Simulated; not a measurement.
PBE against PBE0 for Ge3H7 (SMILES [GeH2][GeH2][GeH3]), multiplicity 2. Each level is taken at its own relaxed geometries (where no basis is named, def2-TZVP; DFT functionals carry a dispersion term only where D3 is named).

The structure compared is the lowest at PBE0 among those that both levels reach and that pass the checks made (modes over 15 cm⁻¹, clear bonding, no singlet with degenerate open orbitals and, where defined, T1 under 0.022 for singlets or 0.03 for open shells and <S²> within 0.1 of the pure value). Its geometry at PBE0:

```xyz
10

Ge     2.1620     0.5715     0.1759
Ge     0.2491    -0.8327    -0.3197
Ge    -1.8003     0.2193     0.4374
H      3.5111    -0.0198    -0.2876
H      2.0204     2.0041    -0.3819
H      0.1572    -1.1195    -1.8344
H      0.4405    -2.1809     0.3992
H     -3.0128    -0.6728     0.1242
H     -1.9879     1.5725    -0.2675
H     -1.7394     0.4584     1.9544
```
Charge 0, spin multiplicity 2.

```json
[
 {"quantity": "mean Ge–Ge bond (Å)", "PBE": "2.441", "PBE0": "2.425", "PBE − PBE0": "+0.016"},
 {"quantity": "mean Ge–H bond (Å)", "PBE": "1.552", "PBE0": "1.541", "PBE − PBE0": "+0.012"},
 {"quantity": "highest mode (cm⁻¹)", "PBE": "2092", "PBE0": "2158", "PBE − PBE0": "-67"},
 {"quantity": "harmonic zero-point energy (kcal/mol)", "PBE": "32.09", "PBE0": "33.34", "PBE − PBE0": "-1.25"}
]
```

The ab initio and DFT runs are unrestricted. Only some starts were tried; other isomers or loose complexes may lie lower. Modes are matched by rank, not by symmetry. 

PBE0 is itself an approximate functional, so these are differences between two approximations. Differences are taken before rounding.
Like structures have the same bonds, angles within 12° and torsions within 30°; open shells and d-metal species must also agree within 0.045 Å and 12 % in the top mode, and such a diatomic may not be both longer by over 0.015 Å and stiffer by over 3 % at one level, to screen out the grossest mismatches of electronic state.
Bonds are judged by distance (1.2 times the sum of covalent radii, 1.32 for bridging hydrogen, 1.5 where pieces are held stiffly; atoms across a flat four-ring of two O, N, S or halogen bridges, and doubly bridged s-block atoms, are not joined).
